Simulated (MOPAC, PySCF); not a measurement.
The same groups moved round the core (pyridine boryl). All species are isolated molecules in the gas phase. One relaxed conformer stands for each flexible species; it need not be the lowest. Strings in code marks are SMILES.

Quantity: electronic energy of isomers of C5H6BN relative to `Bc1cccnc1`, in kJ/mol. Semi-empirical values (MOPAC) are differences of heats of formation.

Level 1: PBE-D3(BJ)/def2-TZVP // B3LYP-D3(BJ)/def2-SVP (PySCF)
Level 2: PBE/6-31G* // B3LYP-D3(BJ)/def2-SVP (PySCF)
Level 3: HF/3-21G // B3LYP-D3(BJ)/def2-SVP (PySCF)
Level 4: AM1 // B3LYP-D3(BJ)/def2-SVP (MOPAC)

```json
[
 {"species": "`Bc1ccncc1`", "level 2": "9.24", "level 3": "11.84", "level 4": "6.49"},
 {"species": "`Bc1ccccn1`", "level 2": "16.98", "level 3": "15.45", "level 4": "1.98"}
]
```

Problem. What does level 1 give for each?

Solution. 
- `Bc1ccncc1`: 9.06
- `Bc1ccccn1`: 16.09
